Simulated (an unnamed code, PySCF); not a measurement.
Gas-phase reaction R1 → P1 + P2, each structure at its B3LYP-D3(BJ)/def2-TZVP stationary point, reached from a drawn start (curvature not checked).
R1, FH5OSi (SMILES F[SiH3].O) (charge 0, multiplicity 1):
```xyz
8

Si    -0.020    -0.056     1.081
F      0.081    -0.125     2.694
H      1.374    -0.039     0.593
H     -0.739     1.192     0.770
H     -0.748    -1.268     0.665
O     -0.257     0.069    -1.662
H      0.114     0.879    -2.028
H      0.195    -0.652    -2.113
```
P1: HF (SMILES F), charge 0, multiplicity 1.
P2: H4OSi (SMILES O[SiH3]), charge 0, multiplicity 1.

P less R. No zero-point or thermal terms. One arrangement of each flexible species, with no search for the lowest. No counterpoise correction.

Cores are frozen in the correlated methods.

Codes used: unnamed code; PySCF for the D3/D4 terms. No computed number here is a measurement.

Total energies in hartree:

```json
[
 {"structure": "R1", "PBE/def2-TZVPPD": "-467.375951", "B3LYP-D3(BJ)/def2-TZVPPD": "-467.751002", "CCSD(T)/aug-cc-pV(T+d)Z": "-467.007991"},
 {"structure": "P1", "PBE/def2-TZVPPD": "-100.396644", "B3LYP-D3(BJ)/def2-TZVPPD": "-100.495381", "CCSD(T)/aug-cc-pV(T+d)Z": "-100.349563"},
 {"structure": "P2", "PBE/def2-TZVPPD": "-366.956915", "B3LYP-D3(BJ)/def2-TZVPPD": "-367.231790", "CCSD(T)/aug-cc-pV(T+d)Z": "-366.634367"}
]
```

Q: Work out the reaction energy at each level in kcal/mol (1 hartree = 627.50947 kcal/mol), and say how far PBE/def2-TZVPPD lies from CCSD(T)/aug-cc-pV(T+d)Z.

A: 
- PBE/def2-TZVPPD: (-100.396644) + (-366.956915) − (-467.375951) = 0.022392 hartree = 14.05 kcal/mol
- B3LYP-D3(BJ)/def2-TZVPPD: (-100.495381) + (-367.231790) − (-467.751002) = 0.023831 hartree = 14.95 kcal/mol
- CCSD(T)/aug-cc-pV(T+d)Z: (-100.349563) + (-366.634367) − (-467.007991) = 0.024061 hartree = 15.10 kcal/mol
PBE/def2-TZVPPD less CCSD(T)/aug-cc-pV(T+d)Z: -1.05 kcal/mol. CCSD(T)/aug-cc-pV(T+d)Z is the level counted from, the highest shown, and no exact or measured value.
